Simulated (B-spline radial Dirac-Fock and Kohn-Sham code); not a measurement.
**Magnetic form factor of the 5d shell of Sg³²⁺**

System: Sg³²⁺, configuration [Xe] 4f14 5d6 (predicted ground configuration).

Input of the calculation (task.json; shells as n, l, electrons):

```json
{"items": [{
  "Z": 106,
  "q": 32,
  "cfg": [[1, 0, 2], [2, 0, 2], [2, 1, 6], [3, 0, 2], [3, 1, 6], [3, 2, 10], [4, 0, 2], [4, 1, 6], [4, 2, 10], [4, 3, 14], [5, 0, 2], [5, 1, 6], [5, 2, 6]],
  "A": 269,
  "rrms": 5.9666,
  "do": ["scatter"],
  "s": [0.0, 0.05, 0.1, 0.15, 0.2, 0.25, 0.3, 0.35, 0.4, 0.45, 0.5, 0.6, 0.7, 0.8, 0.9, 1.0, 1.1, 1.2, 1.4, 1.6, 1.8, 2.0, 2.5, 3.0, 3.5, 4.0, 5.0, 6.0],
  "pz": [0, 0.1, 0.2, 0.3, 0.4, 0.5, 0.6, 0.8, 1.0, 1.2, 1.4, 1.6, 1.8, 2.0, 2.5, 3.0, 4.0, 5.0, 7.0, 10.0, 15.0, 20.0, 30.0, 40.0, 60.0, 100.0],
  "hv_scatter": [5000, 20000, 30000, 50000, 100000, 200000, 500000, 1000000]
}]}
```

Launch: `python xray_run.py task.json out`

These are calculated numbers from an atomic code on a B-spline grid; the model is Dirac-Fock orbitals of the configuration average with a finite nucleus. ⟨j_K⟩ is the integral of the 5d radial density with the spherical Bessel function j_K(4πsr), s = sin θ/λ.

| s (Å⁻¹) | ⟨j0⟩ | ⟨j2⟩ | ⟨j4⟩ |
| --- | --- | --- | --- |
| 0 | 1.0000 | 0.0000 | 0.0000 |
| 0.05 | 0.9929 | 0.0028 | 0.0000 |
| 0.1 | 0.9718 | 0.0112 | 0.0000 |
| 0.15 | 0.9376 | 0.0247 | 0.0002 |
| 0.2 | 0.8913 | 0.0426 | 0.0007 |
| 0.25 | 0.8345 | 0.0641 | 0.0015 |
| 0.3 | 0.7692 | 0.0881 | 0.0031 |
| 0.35 | 0.6974 | 0.1134 | 0.0055 |
| 0.4 | 0.6214 | 0.1390 | 0.0088 |
| 0.45 | 0.5434 | 0.1636 | 0.0134 |
| 0.5 | 0.4655 | 0.1862 | 0.0191 |
| 0.6 | 0.3176 | 0.2220 | 0.0342 |
| 0.7 | 0.1906 | 0.2414 | 0.0534 |
| 0.8 | 0.0920 | 0.2424 | 0.0748 |
| 0.9 | 0.0245 | 0.2266 | 0.0959 |
| 1 | -0.0141 | 0.1977 | 0.1143 |
| 1.1 | -0.0285 | 0.1607 | 0.1278 |
| 1.2 | -0.0255 | 0.1208 | 0.1349 |
| 1.4 | 0.0069 | 0.0494 | 0.1289 |
| 1.6 | 0.0413 | 0.0050 | 0.1019 |

Radial moments of the shell: ⟨r²⟩ = 0.3867, ⟨r⁴⟩ = 0.2074, ⟨r⁶⟩ = 0.1409 in powers of bohr.
